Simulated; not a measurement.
Computed with an electronic-structure code on PBE0-D4/def2-TZVP structures; ΔE is electronic, products minus reactants. CCSD(T)/CBS adds triple-zeta CCSD(T) − MP2 to the extrapolated MP2 energy (def2 sets, frozen cores). DFT in def2-TZVPP. Elements past krypton have def2 core potentials. For Ge, I outer-core shells are correlated without core-valence functions, which leaves a few kJ/mol of doubt a bond. Scalar relativity is left out up to krypton. Each species was taken in one conformer, which may not be the lowest.

`O[SiH2]I` + `B[CH2][GeH3]` → `O[SiH2][CH2][GeH3]` + `BI`  (redistribution)

| level | ΔE (eV) |
| --- | --- |
| B97M-V | 0.37 |
| PBE | 0.41 |
| r2SCAN0 | 0.41 |
| BHLYP | 0.41 |

What does CCSD(T)/CBS give? (Best estimate.)

The program gave: +0.35 eV. The listed levels differ from it by 0.02, 0.06, 0.06, 0.06 eV.

Largest T1 diagnostic among the species: 0.012.

At CCSD(T), def2-SVP lies −0.10 eV from the extrapolated value and def2-TZVPP −0.06 eV. Leaving LDA and LC-ωPBE aside and taking each functional with its dispersion term where it has one, the values, not all of them listed here, spread over 0.04 eV, from B2PLYP to r2SCAN0-D4.

CCSD(T)/CBS has its own doubt, a few kJ/mol and more with outer-core shells, so smaller differences from it don't rank the levels.

Wall-clock times of runs on species here (4 to 12 atoms): LC-wPBE/def2-TZVPP single point (3 runs), 0.65 to 9.6 s each; PBE0-D4/def2-TZVP vibrational analysis (4 runs), 7.5 s to 4.9 min each. They ran on 2 to 4 threads of various AMD EPYC and Arm Neoverse processors (where recorded). Some hosts were shared with other jobs. The program was a development build.
